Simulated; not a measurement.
A geometry optimisation was started from the structure below. C3H6Al2 (intended: SMILES [AlH2][C]1=C[C@@H]1[AlH2]), every atom displaced at random, sigma 0.45 A.

```xyz
11

Al     1.5415    -0.1404    -0.0022
C      0.1614    -1.1097     0.2416
C     -0.9309    -1.2242    -1.4514
C     -0.8899    -0.3449     0.9385
Al    -1.0284     1.5697    -0.2522
H      4.0531    -1.3850    -1.2139
H      2.9228     1.2660     0.9407
H     -0.8140    -2.2825    -1.2822
H     -1.4774    -0.6494     2.2532
H     -0.3556     2.5540    -0.0643
H     -3.1827     1.7466    -0.1078
```
Charge 0, spin multiplicity 1.

Level of theory: PBE0/def2-TZVP, restricted as run.

After 39 energy evaluations the energy has fallen by 16.08 eV and it rearranges. Against the start: Newly counted as bonds: Al1–H6 (3.05 → 1.58 Å), Al1–H7 (2.19 → 1.58 Å), C2–C3 (2.02 → 1.39 Å), C3–C4 (2.55 → 1.73 Å), C3–Al5 (3.04 → 2.01 Å), C4–H9 (1.47 → 1.09 Å), Al5–H11 (2.17 → 1.59 Å). The end point (Cs): minimum.

Final geometry:
```xyz
11

Al     2.3892    -0.6426     0.2128
C      0.5141    -0.1137     0.0460
C     -0.4952    -0.1181    -0.9119
C     -0.6476    -0.1130     0.8120
Al    -1.8808     1.1311    -0.1694
H      2.7127    -2.1895     0.2476
H      3.4820     0.4915     0.3037
H     -0.4913    -0.9159    -1.6596
H     -0.7754    -0.9066     1.5533
H     -1.3909     2.6414    -0.1306
H     -3.4168     0.7356    -0.3038
```

Another start of this set, with H9 moved onto C3, ends 0.56 eV lower at this level (the isomeric cyclopropene [AlH2][C]1=[C]([AlH2])C1; Cs). Bonds are judged by distance (1.2 times the sum of covalent radii, 1.32 for bridging hydrogen, 1.5 where pieces are held stiffly; atoms across a flat four-ring of two O, N, S or halogen bridges, and doubly bridged s-block atoms, are not joined).
